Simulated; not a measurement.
All-electron atom: Hg IV in [Kr] 4d10 4f14 5s2 5p5 5d10 (not the ground configuration). All-electron calculation, scalar-relativistic Kohn-Sham, LDA (Slater exchange, Perdew-Zunger correlation), spin-unpolarised, spherical densities, point nucleus. Program: a radial shooting solver on a logarithmic mesh with Libxc functionals.

Local quantities along the radius. ELF = 1/(1 + alpha^2) is the electron localisation function; alpha = (tau - tau_W)/tau_unif compares the Pauli kinetic energy density with that of the uniform gas; -r V(r) is the screened charge that the Kohn-Sham potential presents (atomic units); 4 pi r^2 rho is in e/bohr; s = |grad rho|/(2 (3 pi^2)^(1/3) rho^(4/3)) is the reduced gradient. tau is taken from the large components.

| r (bohr) | ELF | alpha | -r V(r) | 4 pi r^2 rho | s |
|---|---|---|---|---|---|
| 0.001271 | 0.999 | 0.02419 | 79.35 | 15.60 | 0.8097 |
| 0.001468 | 0.999 | 0.02552 | 79.24 | 19.08 | 0.7612 |
| 0.001695 | 0.999 | 0.02717 | 79.12 | 23.24 | 0.7202 |
| 0.001942 | 0.999 | 0.02911 | 78.99 | 27.84 | 0.6879 |
| 0.002243 | 0.999 | 0.03167 | 78.83 | 33.49 | 0.6599 |
| 0.00259 | 0.999 | 0.03492 | 78.65 | 39.99 | 0.6379 |
| 0.002967 | 0.999 | 0.03882 | 78.45 | 46.90 | 0.6222 |
| 0.003427 | 0.998 | 0.04412 | 78.22 | 55.00 | 0.6108 |
| 0.003926 | 0.997 | 0.05067 | 77.96 | 63.26 | 0.6048 |
| 0.004534 | 0.996 | 0.05985 | 77.65 | 72.44 | 0.6036 |
| 0.005236 | 0.995 | 0.07237 | 77.29 | 81.73 | 0.6075 |
| 0.005999 | 0.992 | 0.08868 | 76.91 | 90.19 | 0.6160 |
| 0.006928 | 0.987 | 0.1130 | 76.46 | 98.27 | 0.6300 |
| 0.008001 | 0.978 | 0.1486 | 75.94 | 104.8 | 0.6491 |
| 0.009167 | 0.962 | 0.1980 | 75.39 | 109.1 | 0.6708 |
| 0.01059 | 0.929 | 0.2767 | 74.74 | 111.2 | 0.6960 |
| 0.01223 | 0.864 | 0.3967 | 74.01 | 110.6 | 0.7191 |
| 0.01401 | 0.758 | 0.5643 | 73.24 | 107.9 | 0.7315 |
| 0.01618 | 0.604 | 0.8103 | 72.32 | 103.8 | 0.7222 |
| 0.01868 | 0.451 | 1.104 | 71.30 | 100.0 | 0.6739 |
| 0.0214 | 0.358 | 1.339 | 70.24 | 98.47 | 0.5854 |
| 0.02472 | 0.334 | 1.412 | 68.99 | 100.8 | 0.4626 |
| 0.02855 | 0.386 | 1.260 | 67.61 | 108.2 | 0.3516 |
| 0.03271 | 0.493 | 1.013 | 66.17 | 119.4 | 0.2916 |
| 0.03777 | 0.623 | 0.7785 | 64.51 | 133.3 | 0.2827 |
| 0.04362 | 0.713 | 0.6343 | 62.70 | 145.1 | 0.3159 |
| 0.04998 | 0.742 | 0.5897 | 60.84 | 150.5 | 0.3690 |
| 0.05772 | 0.706 | 0.6458 | 58.71 | 147.5 | 0.4313 |
| 0.06613 | 0.600 | 0.8172 | 56.55 | 137.8 | 0.4738 |
| 0.07637 | 0.445 | 1.117 | 54.11 | 125.2 | 0.4641 |
| 0.0882 | 0.352 | 1.356 | 51.52 | 117.8 | 0.3728 |
| 0.101 | 0.381 | 1.274 | 48.94 | 119.9 | 0.2609 |
| 0.1167 | 0.518 | 0.9639 | 46.07 | 130.0 | 0.2095 |
| 0.1348 | 0.661 | 0.7167 | 43.09 | 139.3 | 0.2473 |
| 0.1544 | 0.715 | 0.6314 | 40.20 | 137.7 | 0.3326 |
| 0.1783 | 0.658 | 0.7212 | 37.08 | 121.6 | 0.4386 |
| 0.2059 | 0.466 | 1.071 | 33.92 | 97.98 | 0.4980 |
| 0.2359 | 0.301 | 1.526 | 30.91 | 81.32 | 0.4139 |
| 0.2725 | 0.322 | 1.452 | 27.73 | 78.13 | 0.2224 |
| 0.3147 | 0.517 | 0.9658 | 24.60 | 86.00 | 0.1560 |
| 0.3605 | 0.674 | 0.6955 | 21.72 | 92.04 | 0.2182 |
| 0.4164 | 0.717 | 0.6282 | 18.86 | 87.03 | 0.3337 |
| 0.4809 | 0.654 | 0.7270 | 16.28 | 70.35 | 0.4623 |
| 0.5509 | 0.506 | 0.9873 | 14.12 | 51.28 | 0.5642 |
| 0.6363 | 0.344 | 1.381 | 12.10 | 35.52 | 0.5797 |
| 0.7348 | 0.316 | 1.472 | 10.33 | 26.99 | 0.4726 |
| 0.8419 | 0.433 | 1.145 | 8.876 | 23.44 | 0.3873 |
| 0.9722 | 0.589 | 0.8357 | 7.546 | 20.90 | 0.4031 |
| 1.114 | 0.649 | 0.7357 | 6.491 | 17.77 | 0.4865 |
| 1.286 | 0.622 | 0.7792 | 5.596 | 13.58 | 0.6137 |
| 1.486 | 0.532 | 0.9370 | 4.920 | 9.326 | 0.7786 |
| 1.702 | 0.411 | 1.197 | 4.455 | 5.931 | 0.9883 |
| 1.966 | 0.270 | 1.646 | 4.104 | 3.293 | 1.312 |
| 2.27 | 0.145 | 2.429 | 3.849 | 1.608 | 1.824 |
| 2.601 | 0.064 | 3.818 | 3.662 | 0.7103 | 2.627 |
| 3.004 | 0.020 | 6.921 | 3.498 | 0.2499 | 4.123 |
| 3.469 | 0.005 | 14.52 | 3.357 | 0.07065 | 6.977 |
| 3.974 | 0.001 | 34.24 | 3.245 | 0.01694 | 12.40 |
| 4.59 | 0.000 | 103.0 | 3.150 | 0.002801 | 25.06 |

On this mesh the ELF has minima near r = 0.025, 0.088, 0.24, 0.73 bohr, which separate the shells, and maxima near 0.050 (0.74), 0.15 (0.71), 0.42 (0.72), 1.1 (0.65).

Self-consistent cycle (total energy in hartree, residual of the potential): 1: -19576.12732, 2e+01; 2: -19601.71895, 1e+01; 3: -19607.43520, 1e+00; 4: -19607.30873, 1e+00; 5: -19607.40133, 4e-02; 6: -19607.40567, 3e-02; 7: -19607.40577, 2e-02; 8: -19607.40585, 3e-03; 9: -19607.40586, 3e-05; 10: -19607.40586, 2e-05; 11: -19607.40586, 1e-05; 12: -19607.40586, 8e-07; 13: -19607.40586, 2e-08; 14: -19607.40586, 2e-10.

Time and hardware: the calculation behind this took 0.2 s on one thread (processor not recorded).
